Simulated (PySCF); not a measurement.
Species: 3-fluorophenylboronic acid, C₆H₆BFO₂.
Bonds: O1–B2, B2–O3, B2–C4, C4–C5 (aromatic), C5–C6 (aromatic), C6–C7 (aromatic), C7–C8 (aromatic), C8–F9, C8–C10 (aromatic), C4–C10 (aromatic). Hydrogens: H11 on O1; H12 on O3; H13 on C5; H14 on C6; H15 on C7; H16 on C10.

Method used: PBE0-D3(BJ)/def2-SVP geometry optimisation, gas phase (PySCF).

(1) List the bond lengths, angles and torsions at this level.

Answers

(1) 
```csv
bond,length (Å)
"O1–B2, B2–O3",1.361
B2–C4,1.573
C4–C5,1.403
C5–C6,1.393
C6–C7,1.393
C7–C8,1.391
C8–F9,1.333
C8–C10,1.387
C4–C10,1.402
"O1–H11, O3–H12",0.962
C5–H13,1.095
C6–H14,1.092
C7–H15,1.092
C10–H16,1.092
```

Bonds in one row agree within 0.01 Å and their mean is given. A selection of angles:
```csv
angle,degrees
O1–B2–O3,118.3
O1–B2–C4,123.6
O3–B2–C4,118.1
B2–C4–C5,122.6
B2–C4–C10,119.1
C5–C4–C10,118.3
C4–C5–C6,121.2
C5–C6–C7,120.1
C6–C7–C8,118.6
C7–C8–F9,118.9
C7–C8–C10,121.8
F9–C8–C10,119.3
C4–C10–C8,119.9
H11–O1–B2,113.7
H12–O3–B2,111.6
```

Dihedral angles: O1–B2–C4–C5 3° (synperiplanar); H11–O1–B2–O3 -179° (antiperiplanar); H12–O3–B2–O1 0° (synperiplanar). The mirror-image conformer, all signs reversed, is as good.

Of the pairs four or more bonds apart, H11···H13 is among the closest relative to their van der Waals radii: 2.09 Å, 87 % of the sum of Bondi's values. B2 (three-coordinate boron) is planar (angles 123.6°, 118.3° and 118.1°, sum 360.0°, 0.00 Å off the plane of its three neighbours). The 6-membered ring C4–C5–C6–C7–C8–C10 has internal angles of 118.3° to 121.8°; it is planar, 0.00 Å rms from its mean plane, widest ring torsion 0°.

Point group: near Cs, missed by 0.19 Å at most; the miss may be what the optimiser left on a soft mode. Stationary, but not proved a minimum. The numbers are those of one conformer (H–O1–B2–O3 -179°, O1–B2–O3–H 0°).

Timing: the PBE0-D3(BJ)/def2-SVP geometry optimisation behind this (16 atoms in its input) took 82 s on one thread of Arm Neoverse V1, with a peak memory of 0.78 GiB. The host was shared with other jobs.
